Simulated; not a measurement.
Consider the isomerisation: `CC[SiH2][SnH3]` → `C[SiH](C)[SnH3]`.

Calculated with an electronic-structure code (gas phase, PBE0-D4/def2-TZVP geometries, no zero-point term in ΔE). CBS: MP2 limit from def2 TZ/QZ plus the TZ coupled-cluster correction, frozen cores. Elements past krypton have def2 core potentials. For Sn outer-core shells are correlated without core-valence functions, which leaves a few kJ/mol of doubt a bond. Each species was taken in one conformer, which may not be the lowest.

```csv
species,CCSD(T)/def2-TZVPP energy (Eh)
`CC[SiH2][SnH3]`,-584.77643
`C[SiH](C)[SnH3]`,-584.79497
```

(1) Work out ΔE.

Largest T1 diagnostic among the species: 0.012.

Results:

(1) ΔE = (-584.79497) − (-584.77643) = -0.01854 Eh = -11.6 kcal/mol. CCSD(T)/CBS gives -12.1 kcal/mol.

Wall-clock times of runs on species here: PBE0-D4/def2-TZVP relaxation (2 runs), 8 to 16 s each. They ran on one NVIDIA H100 GPU, with 2 threads of AMD EPYC 7R13. Shared hosts and GPUs; development build.
